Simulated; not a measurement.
Gd2+, 62 electrons, occupied as [Xe] 4f7 5d1. All-electron calculation, scalar-relativistic Kohn-Sham, LDA (Slater exchange, VWN5 correlation), spin-polarised, spherical densities, point nucleus; open shells are filled with parallel spins first (spin-orbit coupling, left out, can overturn this in heavy ions). Program: a radial shooting solver on a logarithmic mesh with Libxc functionals.

Radial electron density D(r) = 4 pi r^2 rho(r):

```
   r/bohr * D(r) (the largest magnitude, 113, reaches the edge; | marks zero)
 0.001054 | *
 0.001218 |  *
 0.001406 |  *
 0.001637 |   *
 0.001891 |     *
 0.002201 |      *
 0.002542 |        *
 0.002936 |         *
 0.003418 |            *
 0.003947 |               *
 0.004559 |                  *
 0.005307 |                     *
 0.006129 |                         *
 0.007078 |                            *
  0.00824 |                                *
 0.009517 |                                   *
  0.01108 |                                      *
  0.01279 |                                        *
  0.01478 |                                         *
   0.0172 |                                        *
  0.01987 |                                       *
  0.02294 |                                     *
  0.02671 |                                    *
  0.03085 |                                    *
  0.03562 |                                      *
  0.04147 |                                         *
   0.0479 |                                              *
  0.05576 |                                                   *
  0.06439 |                                                      *
  0.07437 |                                                     *
  0.08658 |                                                 *
  0.09999 |                                            *
   0.1155 |                                         *
   0.1344 |                                         *
   0.1552 |                                            *
   0.1807 |                                                *
   0.2087 |                                              *
   0.2411 |                                       *
   0.2806 |                             *
   0.3241 |                      *
   0.3743 |                   *
   0.4357 |                     *
   0.5032 |                       *
   0.5812 |                      *
   0.6766 |                 *
   0.7814 |            *
   0.9096 |        *
    1.051 |      *
    1.213 |     *
    1.412 |    *
    1.631 |   *
    1.884 | *
    2.193 |*
    2.533 |*
    2.925 *
    3.405 *
    3.933 *
    4.578 *
    5.287 *
    6.106 *
    7.108 *
```

D(r) has 4 maxima, at r = 0.0151, 0.0676, 0.188, 0.515 bohr, and minima at 0.0289, 0.124, 0.371 bohr, inside which lie 1.93, 11.17, 29.34 electrons.

Time and hardware: the calculation behind this took 0.28 s of wall time on one thread (processor not recorded).
